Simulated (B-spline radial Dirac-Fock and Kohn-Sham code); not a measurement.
**Ionisation energies of berkelium ions, computed and tabulated**

These are calculated numbers from a radial atomic solver; the model is ΔSCF Dirac-Fock with Breit, self-energy and vacuum polarisation, finite nucleus, configuration average. Each value is the difference of the configuration-average energies of two neighbouring ions in their tabulated ground configurations. Correlation and solid-state effects are left out. NIST's values refer to the lowest levels; many for high charge states are themselves semi-empirical or theoretical. Where a p, d or f shell is open in either ion the computed value averages over both j values and all terms, while the table refers to the lowest levels; that difference holds spin-orbit splitting (largest in heavy or highly charged ions), term energies where several electrons share open shells, and correlation, and it can reach 10 % or more.

```
  ion      configuration  computed (eV)   NIST (eV)         kind  NIST − computed (eV)
Bk⁶²⁺  [Ar] 3d10 4s2 4p5         4420.6   4281 ± 15  theoretical               -139.57
Bk⁶³⁺  [Ar] 3d10 4s2 4p4         4503.1   4365 ± 19  theoretical               -138.12
Bk⁶⁴⁺  [Ar] 3d10 4s2 4p3         4586.2   4445 ± 24  theoretical               -141.16
Bk⁶⁵⁺  [Ar] 3d10 4s2 4p2         4669.7   4940 ± 30  theoretical               +270.32
Bk⁶⁶⁺  [Ar] 3d10 4s2 4p1         4753.7   5040 ± 40  theoretical               +286.32
Bk⁶⁷⁺      [Ar] 3d10 4s2         5270.7   5270 ± 40  theoretical                 -0.68
Bk⁶⁸⁺      [Ar] 3d10 4s1         5362.7   5360 ± 50  theoretical                 -2.66
Bk⁶⁹⁺          [Ar] 3d10         8593.3   8500 ± 50  theoretical                -93.27
Bk⁷⁰⁺           [Ar] 3d9         8778.2   8670 ± 60  theoretical               -108.16
Bk⁷¹⁺           [Ar] 3d8         8964.7   8850 ± 60  theoretical               -114.65
Bk⁷²⁺           [Ar] 3d7         9152.8   9050 ± 70  theoretical               -102.76
Bk⁷³⁺           [Ar] 3d6         9342.5   9240 ± 90  theoretical               -102.49
Bk⁷⁴⁺           [Ar] 3d5         9533.8   9420 ± 90  theoretical               -113.82
Bk⁷⁵⁺           [Ar] 3d4         9726.8  9880 ± 100  theoretical               +153.23
```

Q: Where in this range is the largest relative jump, and why?

A: From Bk⁶⁸⁺ (5362.7 eV) to Bk⁶⁹⁺ (8593.3 eV), a factor of 1.60. The configuration goes from [Ar] 3d10 4s1 to [Ar] 3d10, so the next electron comes out of a deeper subshell.
